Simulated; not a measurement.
The gradient vanishes at this geometry of CH4F2Si (drawn as C[SiH](F)F) (point group Cs).

```xyz
8

C     -0.9851     0.0180     0.1279
Si     0.8541     0.0201    -0.0724
F      1.4314    -1.4461     0.1693
F      1.2404     0.4263    -1.5647
H     -1.3436    -0.9762     0.3979
H     -1.2935     0.7122     0.9112
H     -1.4755     0.3165    -0.7996
H      1.5717     0.9291     0.8303
```
Charge 0, spin multiplicity 1.

Q: Minimum or saddle, according to frozen-core MP2/def2-TZVP, restricted?

A: First-order saddle, 151i cm⁻¹. Modes (cm⁻¹): 151i, 244, 296, 348, 696, 738, 790, 864, 870, 943, 977, 1308 (the lowest ones). The lowest imaginary mode moves mainly H5, H7, H6. Stepping along it and relaxing lowers the energy by 5.38 kJ/mol: the bonds are kept (that point against this one: another conformation, F–Si–C–H torsions 59/61/179° against 1/119/121°), and the point group is then Cs (minimum).
